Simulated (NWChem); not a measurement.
```csv
,SMILES,formula,geometry optimised at
A,[NH]=[Mo](=[O])([F])[F],MoNHOF2,PBE0/def2-SVP
B,O[SiH](O)[SiH2]F,Si2H5O2F,PBE0/def2-SVP
C,O[SiH2][Si@@H](F)Cl,Si2H4OClF,PBE0/def2-SVP
D,[NH]=[Mo](=[O])([SH])[Cl],MoNH2SOCl,PBE0/def2-SVP
```

**Question.** Rank by dipole moment, lowest first, as NWChem gives it at M06-2X/def2-SVP; def2 core potentials past Kr. Flexible species stand in one conformer each, which need not be the lowest.

**Answer.** C (0.70 D), A (2.07 D), D (2.88 D), B (3.34 D)
